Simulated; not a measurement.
Reactions of CHF2GeN, SMILES `N#[C][GeH]([F])[F]`.

Calculated with an electronic-structure code (gas phase, PBE0-D4/def2-TZVP geometries, no zero-point term in ΔE). CCSD(T)/CBS is the MP2 limit (def2-TZVPP, def2-QZVPP) plus CCSD(T) − MP2 in def2-TZVPP, frozen cores. This one scheme is used for every species. No spin–orbit coupling; open shells (•) take unrestricted orbitals. For Ge, Se outer-core shells are correlated without core-valence functions, which leaves a few kJ/mol of doubt a bond. Scalar relativity is left out up to krypton. One conformer a species, not always the lowest.

**Question.** Order these by ΔE at CCSD(T)/CBS, lowest first. (An estimate is asked.)
A. `N#[C][GeH]([F])[F]` + H₂Se → `[F][GeH]([F])[SeH]` + `C#N`
B. `N#[C][GeH]([F])[F]` + H₂O → `N#CO` + `[F][GeH2][F]`
C. `N#[C][GeH]([F])[F]` + `CCO` → `CC[O][GeH]([F])[F]` + `C#N`
D. `N#[C][GeH]([F])[F]` + `[SiH3]`• → `N#[C][Ge]([F])[F]`• + SiH₄
E. `N#[C][GeH]([F])[F]` + GeH₄ → `[F][GeH]([F])[GeH3]` + `C#N`

**Answer.** A (-54.7 kJ/mol), C (-42.4 kJ/mol), E (-24.0 kJ/mol), D (-10.9 kJ/mol), B (+101.6 kJ/mol).

Largest T1 diagnostic: 0.015, for `N#[C][Ge]([F])[F]`•.

Wall-clock times of runs on species here: PBE0-D4/def2-TZVP vibrational analysis (13 runs), 0.8 s to 3 min each. They ran on 2 to 4 threads of AMD EPYC 7R13 or Arm Neoverse V2 (where recorded), plus one NVIDIA H100 GPU for 2 of the runs. Some shared hosts and GPUs; development build.
